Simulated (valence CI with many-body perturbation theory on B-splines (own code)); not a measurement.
**Level structure of U IV**

Computed by valence CI with perturbative core correlation (CI+MBPT): three valence electrons over a frozen Dirac-Fock core [Rn], radial functions for each j: 8 s, 8 p, 9 d, 9 f, 6 g, 3 h, 2 i, with the one-electron correlation potential Σ1, the two-electron term Σ2, the three-electron term Σ3, Breit, model QED; the open f shell's mean field enters the energy denominators; selected CI, second order for the rest, scaled by the run's own slope (own B-spline code, finite nucleus).

Against measured spectra of neutral and singly charged lanthanides and actinides this method errs by a few hundred cm⁻¹ within a configuration and by up to about 5,000 between configurations. No measured spectrum was set against this ion. As an estimate, terms of the open shell hold to a few per cent of their energy, and close levels can change places. Core correlation moves these levels by up to 37000 cm⁻¹, and in measured spectra 5 to 20 % of such shifts remained as error; rates that hang on mixing are uncertain with them.

Levels 1 to 45 of 69, with energies above the lowest level, 5f3 4I°_9/2. "Leading %" is the weight of the configuration and term that name the level; weights of strongly mixed levels are sums over their largest components and can fall short. In the jj column 3d3/2^4 stands for four electrons in 3d with j = 3/2.

```tsv
No.	Configuration	Term	J	E (cm⁻¹)	Leading %	Second component	g	Leading jj
1	5f3	4I°	9/2	0.0	83	15 % 5f3 2H°	0.760	5f5/2^3 (82 %)
2	5f3	4I°	11/2	4679	94	5 % 5f3 2H°	0.971	5f5/2^2 5f7/2 (93 %)
3	5f3	4F°	3/2	7793	65	25 % 5f3 2D°	0.596	5f5/2^3 (77 %)
4	5f3	4I°	13/2	8793	93	5 % 5f3 2K°	1.098	5f5/2 5f7/2^2 (65 %)
5	5f3	2H°	9/2	10333	37	32 % 5f3 2G°	1.016	5f5/2^2 5f7/2 (78 %)
6	5f3	4F°	5/2	11010	78	9 % 5f3 2D°	1.001	5f5/2^2 5f7/2 (61 %)
7	5f3	4I°	15/2	12437	84	14 % 5f3 2K°	1.178	5f5/2 5f7/2^2 (49 %)
8	5f3	4S°	3/2	12493	63	21 % 5f3 2P°	1.638	5f5/2^2 5f7/2 (83 %)
9	5f3	4F°	7/2	12607	55	37 % 5f3 2G°	1.091	5f5/2^2 5f7/2 (86 %)
10	5f3	4G°	5/2	12948	80	10 % 5f3 4F°	0.651	5f5/2^2 5f7/2 (50 %)
11	5f3	4G°	7/2	15139	67	21 % 5f3 4F°	1.034	5f5/2^2 5f7/2 (81 %)
12	5f3	4F°	9/2	16083	62	26 % 5f3 2H°	1.186	5f5/2 5f7/2^2 (82 %)
13	5f3	2H°	11/2	16937	69	22 % 5f3 4G°	1.119	5f5/2 5f7/2^2 (68 %)
14	5f3	2K°	13/2	17879	89	6 % 5f3 4I°	0.949	5f5/2^2 5f7/2 (58 %)
15	5f3	2D°	3/2	18040	34	22 % 5f3 4S°	1.121	5f5/2 5f7/2^2 (52 %)
16	5f3	2G°	7/2	18611	53	23 % 5f3 4G°	0.991	5f5/2 5f7/2^2 (85 %)
17	5f3	2P°	1/2	19166	59	39 % 5f3 4D°	0.397	5f5/2^2 5f7/2 (88 %)
18	5f3	4G°	9/2	19217	84	13 % 5f3 2H°	1.133	5f5/2 5f7/2^2 (76 %)
19	5f3	4D°	5/2	20694	46	39 % 5f3 2D°	1.223	5f5/2^2 5f7/2 (75 %)
20	5f3	2K°	15/2	21035	49	37 % 5f3 2L°	1.037	5f5/2^2 5f7/2 (65 %)
21	5f3	2H°	11/2	22088	51	38 % 5f3 4G°	1.144	5f5/2^2 5f7/2 (44 %)
22	5f3	4D°	3/2	22301	44	34 % 5f3 2D°	1.112	5f5/2^2 5f7/2 (57 %)
23	5f3	2D°	5/2	22530	80	9 % 5f3 4F°	1.197	5f5/2 5f7/2^2 (83 %)
24	5f3	2G°	9/2	23683	48	25 % 5f3 2H°	1.111	5f7/2^3 (64 %)
25	5f3	2I°	11/2	24591	58	31 % 5f3 4G°	1.048	5f5/2 5f7/2^2 (57 %)
26	5f3	4D°	1/2	24950	59	39 % 5f3 2P°	0.265	5f5/2 5f7/2^2 (88 %)
27	5f3	2D°	3/2	25865	42	29 % 5f3 2P°	1.078	5f5/2 5f7/2^2 (64 %)
28	5f3	4D°	7/2	26512	91	6 % 5f3 2F°	1.407	5f5/2 5f7/2^2 (68 %)
29	5f3	2I°	13/2	27896	94	5 % 5f3 2K°	1.070	5f5/2 5f7/2^2 (92 %)
30	5f3	2H°	9/2	27906	75	16 % 5f3 2G°	0.964	5f5/2 5f7/2^2 (37 %)
31	5f3	2L°	15/2	28019	61	36 % 5f3 2K°	0.992	5f5/2 5f7/2^2 (48 %)
32	5f3	2F°	5/2	29139	47	34 % 5f3 4D°	1.061	5f5/2 5f7/2^2 (85 %)
33	5f3	2L°	17/2	29182	99		1.058	5f5/2 5f7/2^2 (99 %)
34	5f2 6d	4K	11/2	30614	68	25 % 5f2 6d 2I	0.829	5f5/2^2 6d3/2 (97 %)
35	5f3	2D°	3/2	30896	60	18 % 5f3 2P°	0.986	5f7/2^3 (68 %)
36	5f2 6d	4I	9/2	31699	53	40 % 5f2 6d 2H	0.820	5f5/2^2 6d3/2 (82 %)
37	5f3	2H°	11/2	32106	62	28 % 5f3 2I°	1.058	5f7/2^3 (61 %)
38	5f2 6d	4G	5/2	32263	48	29 % 5f2 6d 2F	0.748	5f5/2^2 6d3/2 (89 %)
39	5f3	2F°	7/2	34361	86	5 % 5f3 4D°	1.145	5f5/2 5f7/2^2 (49 %)
40	5f3	2D°	5/2	34601	54	32 % 5f3 2F°	1.091	5f7/2^3 (73 %)
41	5f2 6d	4H	7/2	34728	65	18 % 5f2 6d 2G	0.758	5f5/2^2 6d3/2 (86 %)
42	5f2 6d	2H	9/2	36233	56	29 % 5f2 6d 4I	0.883	5f5/2^2 6d5/2 (58 %)
43	5f2 6d	2H	11/2	36527	46	18 % 5f2 6d 4K	1.012	5f5/2 5f7/2 6d3/2 (85 %)
44	5f2 6d	4K	13/2	37022	89	9 % 5f2 6d 2I	0.976	5f5/2 5f7/2 6d3/2 (66 %)
45	5f2 6d	2P	1/2	37539	60	20 % 5f2 6d 4D	0.840	5f5/2^2 6d3/2 (92 %)
```

Names give the largest LS component (configuration and term), which can be under half, so a name can repeat, a term be missing and a line seem to break the LS rules; names also repeat where a configuration has a term twice.

The ionisation energy to 5f2 3H_4 of the next ion comes out as 33.147 eV (NIST: 36.7 ± 1 eV (measured), further off than twice its uncertainty). All 69 levels together are meant to be complete up to 45320 cm⁻¹.

Timing: the calculation behind this took 5.5 min of wall time on one thread of Intel Xeon at 2.3 GHz. The host was shared with other jobs, which can slow a run.
